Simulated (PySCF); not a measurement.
Planning a core-ionisation job on Cu(SMe2)(SMe) (`C[S][Cu]<-[S](C)C`).

Method: delta-SCF UKS SCAN, pcX-2 on the ionised atom (unc-x2c-TZVPall on a metal), pcseg-1 elsewhere, spin-free X2C (PySCF 2.14.0). Geometry: PBE0-D3(BJ)/def2-SVP. Work: ΔSCF core ionisation, 7 holes, density fitting. A driver script takes a list of jobs; this job's settings line and coordinates (Å) are shown.

Command:
```bash
OMP_NUM_THREADS=1 python probes_run.py task.json out
```

Input:
```
{"job": {"kind": "xps", "metal_2p": true}, "charge": 0, "multiplicity": 1}
Cu    -0.150223     0.151779    -0.700735
S     -0.088407     0.058985     1.515270
C      1.652487    -0.251659     1.894377
C     -0.806602    -1.557760     1.893418
H      2.043849    -1.084320     1.294556
H      1.765895    -0.460091     2.967770
H      2.201567     0.665051     1.642104
H     -0.340197    -2.346788     1.288565
H     -0.692351    -1.773119     2.965376
H     -1.874280    -1.496261     1.645968
S     -0.125635     0.084531    -2.841144
C     -0.797913     1.723783    -3.289849
H     -1.827884     1.867431    -2.929528
H     -0.817202     1.792883    -4.388289
H     -0.175844     2.549435    -2.913840
```

Hardware: Arm Neoverse V1, one thread, no GPU, shared host with 64 logical CPUs at a one-minute load of 30. PySCF's memory limit was set to 2400 MB.

Problem. How large is the largest of the mixed bases?

Solution. 218 functions.

Problem. What wall time should be expected on this hardware?

Solution. About 83 s. The run took 129 SCF cycles in all, 12 s a hole on average.

Problem. Estimate the peak memory.

Solution. About 0.76 GiB. Peak memory is the resident size of the whole Python process, interpreter and libraries included.

Problem. At this speed, how long would 5000 such jobs take on 16 cores, one job a core?

Solution. 5000/16 gives 313 rounds of 83 s, about 7.2 h of wall time and 120 core-hours, if the jobs don't slow each other.

Other jobs ran on the host; a repeat could differ by tens of per cent or more.
